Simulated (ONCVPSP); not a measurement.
## Configuration tests for Rb (Z = 37) (ONCV)

ONCVPSP 4.0.1 input, shortened (lines: element, Z, core and valence counts, functional; n l f; lmax; l rc ep ncon nbas qcut; lloc lpopt rc5 dvloc0; l nproj debl; icmod fcfact rcfact), PBEsol, scalar-relativistic:

```
  Rb 37.00    7    2  -116133      upf
    1    0    2.00
    2    0    2.00
    2    1    6.00
    3    0    2.00
    3    1    6.00
    3    2   10.00
    4    0    2.00
    4    1    6.00
    5    0    1.00
    2
    0    3.30    0.00    4    7    2.10
    1    2.45    0.00    4    8    6.30
    2    2.60    0.28    3    7    3.50
    4    5    1.95    1.00
    0    1    0.50
    1    2    3.50
    2    2    1.80
    0    0.00    0.00
```

Energies are relative to the spin-unpolarised reference configuration 4p6 5s1; without spin polarisation the order of configurations can differ from experiment. Not all tests gave a result: 1 of 4 tests not solved or not reliable.

```csv
valence configuration,charge,ΔE all-electron (eV),error AE − PS (meV)
4p6 5s0,+1,4.069,+7.8
4p6 5s0.5,+0.5,1.561,+1.0
4p6 5s0 5p1,0,1.493,+2.9
```

Note: ghosts flagged at negative energy: s at -21.3 eV; no localised positive-energy state flagged. A true bound ghost makes a file unfit for plane-wave use.

Time and hardware: the ONCVPSP run behind this took 4.1 s of wall time on one thread (processor not recorded).
